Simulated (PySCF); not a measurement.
Gas-phase reaction: Ge(CH3)4 ⇌ GeH4 + C4H8 (1-butene)

Energies from PySCF, thermal terms from the rigid-rotor harmonic-oscillator model, ideal gas at 1 bar. S°(298 K) at PBE0/def2-TZVP differs from the NASA 1993 table for C4H8 (1-butene) (-15 J/mol/K); whether the harmonic model or the table's entry is off was not settled. † marks an energy on the PBE0/def2-TZVP geometry and frequencies; other levels use their own. MP2 and CCSD(T) freeze the core. All species are closed-shell singlets. B3LYP is the form with VWN-RPA correlation. Ge: all electrons, no relativistic terms. MP2 isn't extrapolated to the basis-set limit; its ΔH°(298 K) is 177.8 kJ in def2-SVP and 225.3 kJ in def2-TZVPP. CCSD(T) isn't extrapolated to the basis-set limit. The harmonic model lacks anharmonicity and excited electronic states, which grow with temperature; levels with a mode under 35 cm⁻¹ are left out. Internal rotation in Ge(CH3)4, C4H8 (1-butene) is treated as a harmonic vibration of one conformer, which makes the entropy rough.

```json
[
 {"level": "B3LYP/def2-TZVP†", "ΔE electronic, kJ": "189", "ΔH°(298 K), kJ": "167", "ΔS°(298 K), J/K": "132", "ΔG°(600 K), kJ": "90"},
 {"level": "CCSD(T)/def2-SVP†", "ΔE electronic, kJ": "176", "ΔH°(298 K), kJ": "154", "ΔS°(298 K), J/K": "132", "ΔG°(600 K), kJ": "77"},
 {"level": "HF/def2-TZVP†", "ΔE electronic, kJ": "175", "ΔH°(298 K), kJ": "153", "ΔS°(298 K), J/K": "132", "ΔG°(600 K), kJ": "76"},
 {"level": "M06-2X/def2-TZVP†", "ΔE electronic, kJ": "235", "ΔH°(298 K), kJ": "213", "ΔS°(298 K), J/K": "132", "ΔG°(600 K), kJ": "136"},
 {"level": "MP2/def2-TZVPP†", "ΔE electronic, kJ": "248", "ΔH°(298 K), kJ": "225", "ΔS°(298 K), J/K": "132", "ΔG°(600 K), kJ": "149"},
 {"level": "PBE/def2-SVP", "ΔE electronic, kJ": "191", "ΔH°(298 K), kJ": "168", "ΔS°(298 K), J/K": "131", "ΔG°(600 K), kJ": "93"},
 {"level": "PBE/def2-TZVP†", "ΔE electronic, kJ": "206", "ΔH°(298 K), kJ": "184", "ΔS°(298 K), J/K": "132", "ΔG°(600 K), kJ": "107"},
 {"level": "PBE0/def2-TZVP", "ΔE electronic, kJ": "217", "ΔH°(298 K), kJ": "194", "ΔS°(298 K), J/K": "132", "ΔG°(600 K), kJ": "118"},
 {"level": "LDA/def2-TZVP†", "ΔE electronic, kJ": "224", "ΔH°(298 K), kJ": "202", "ΔS°(298 K), J/K": "132", "ΔG°(600 K), kJ": "125"},
 {"level": "ωB97M-V/def2-TZVP†", "ΔE electronic, kJ": "218", "ΔH°(298 K), kJ": "196", "ΔS°(298 K), J/K": "132", "ΔG°(600 K), kJ": "119"}
]
```
ΔH° is lowest at HF/def2-TZVP† and highest at MP2/def2-TZVPP†. No reference value is set beside these.
